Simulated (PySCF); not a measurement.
## Fm: ionisation energy

Fm [Rn] 5f12 7s2 (high-spin determinant) → Fm⁺ [Rn] 5f12 7s1 (high-spin determinant), as a difference of total energies. All numbers are calculated (PySCF 2.14, scalar relativity by spin-free X2C-1e, in cc-pVDZ-X2C). Correlated levels: valence: [Xe] 4f14 5d10 frozen; valence and next inner shell: [Kr] 4d10 4f14 frozen. The calculations carry no spin-orbit coupling.

```csv
method,ionisation energy (eV)
UHF,5.247
LDA,6.742
r2SCAN,6.209
MP2 (valence),6.340
SCS-MP2 (valence),6.313
MP2 (valence and next inner shell),6.369
SCS-MP2 (valence and next inner shell),6.332
```

Question: Estimate what PBE gives.

Answer: 6.473 eV, closest to MP2 (valence and next inner shell) among the rows shown.

Question: Estimate what PBE0 gives.

Answer: 6.302 eV, closest to SCS-MP2 (valence) among the rows shown.

Errors of the correlated levels include the incompleteness of this basis and the frozen core.

One determinant can mix LS terms or lose the atom's symmetry, so its energy needn't be that of a pure term.

For comparison: 6.5 ± 0.07 eV (semi-empirical (NIST evaluation); NIST Atomic Spectra Database, ionization energies).
